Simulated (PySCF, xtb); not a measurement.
B(Br)(vinyl)(NH2) (C₂H₅BBrN), SMILES BrB(C=C)N.

GFN2-xTB in xtb at its own geometry gives an orbital gap of 3.68 eV and a dipole moment of 5.59 D.

Coordinates come from a PBE0-D3(BJ)/def2-SVP optimisation. The structure was generated by enumeration, and PubChem lists no compound with its InChIKey, so it may never have been made. The values are those of a single conformer.

Q: What does B3LYP/def2-TZVP in PySCF give? (Estimate from the structure and the level; the computed values follow.)

A: gap 6.30 eV (levels -7.57 and -1.27 eV), dipole 2.76 D.
